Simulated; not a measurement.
Ionisation ladder of nobelium, from No to No5+. Each ion is in the ground configuration listed by NIST, and IE = E(next ion) - E(this ion). Calculated with a radial shooting solver on a logarithmic mesh with Libxc functionals: Dirac Kohn-Sham, PBEsol, spin-unpolarised, spherical densities, point nucleus; open shells fill j = l - 1/2 first.

species  configuration  IE, Delta-SCF (eV)  <r> HOMO (bohr)  IE, NIST (eV)       kind  error (eV)
No       [Rn] 5f14 7s2               6.933             3.74          6.626       exp.      +0.307
No+      [Rn] 5f14 7s1              12.869             3.39          12.93     theory      -0.061
No2+         [Rn] 5f14              27.294             1.07           25.8  semi-emp.      +1.494
No3+         [Rn] 5f13              43.622             1.03           41.5  semi-emp.      +2.122
No4+         [Rn] 5f12              61.362            0.991             60     theory      +1.362
No5+         [Rn] 5f11              80.309            0.961             74     theory      +6.309

Reference values: NIST Atomic Spectra Database (exp. = measured, semi-emp. = semi-empirical, theory = theoretical value adopted there). The ionisation energy per charge of the ion left behind rises most, in proportion, at No2+ ([Rn] 5f14), from 6.434 to 9.098 eV. Against the entries that are not theoretical the mean signed error is +5.2 % and the largest +5.8 %. Spin polarisation and multiplet splitting are left out, so open shells lie too high by an amount that depends on their filling.

Beside tabulated values, note that spin-unpolarised runs miss the spin-polarisation part of the exchange energy of open shells.

Timing: 7 timed runs behind this took 0.23 to 3.5 s of wall time each (median 0.24 s), on one thread (processor not recorded).
